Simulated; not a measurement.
Reaction (cleavage of the Si–Si bond): `NC[SiH]([SiH3])S` + `CO[SiH](O)Cl` → `CO[SiH](Cl)O[SiH3]` + `NC[SiH2]S`

Calculated with an electronic-structure code (gas phase, PBE0-D4/def2-TZVP geometries, no zero-point term in ΔE). CCSD(T)/CBS adds triple-zeta CCSD(T) − MP2 to the extrapolated MP2 energy (def2 sets, frozen cores). Functionals use def2-TZVPP. One conformer a species, not always the lowest.

| level | ΔE (kcal/mol) | difference from CCSD(T)/CBS |
| --- | --- | --- |
| ωB97X-V | -23.1 | 0.5 |
| ωB97M-V | -23.9 | -0.3 |
| B2PLYP | -24.9 | -1.3 |
| PBE | -17.0 | 6.6 |
| MP2/def2-TZVPP | -24.8 | -1.2 |
| CCSD/def2-TZVPP | -24.9 | -1.3 |
| CCSD(T)/def2-TZVPP | -23.6 | 0.0 |
| SCS-MP2/def2-QZVPP | -26.8 | -3.2 |
| HF/CBS(def2) | -32.5 | -8.9 |
| MP2/CBS(def2) | -24.8 | -1.2 |
| CCSD(T)/CBS | -23.6 | 0 |

Largest T1 diagnostic among the species: 0.011.

The D4 term adds +0.9 kcal/mol with B3LYP and +0.5 kcal/mol with PBE0; it sums over pairs of atoms, weighted by their polarisabilities, and B3LYP, whose exchange is more repulsive, gets the larger term. In def2-TZVPP, CCSD(T) changes the Hartree–Fock value by +8.0 kcal/mol (the triples alone add +1.2 kcal/mol) and MP2 changes it by +6.8 kcal/mol.

B3LYP here is the variant with VWN-RPA as its local correlation; programs differ in this.

CCSD(T)/CBS has its own doubt, a few kJ/mol and more with outer-core shells, so smaller differences from it don't rank the levels.

Wall-clock times of runs on species here (10 to 14 atoms): PBE0-D4/def2-TZVPP single point (4 runs), 2.6 to 11 s each on 2 to 4 threads, plus one NVIDIA H100 GPU for 2 of the runs; PBE0-D4/def2-TZVP relaxation (4 runs), 27 to 66 s each on 2 to 4 threads, plus one NVIDIA H100 GPU for 3 of the runs. They ran on AMD EPYC 7R13 or Arm Neoverse V1. The hosts and some GPUs were shared with other jobs. The program was a development build.
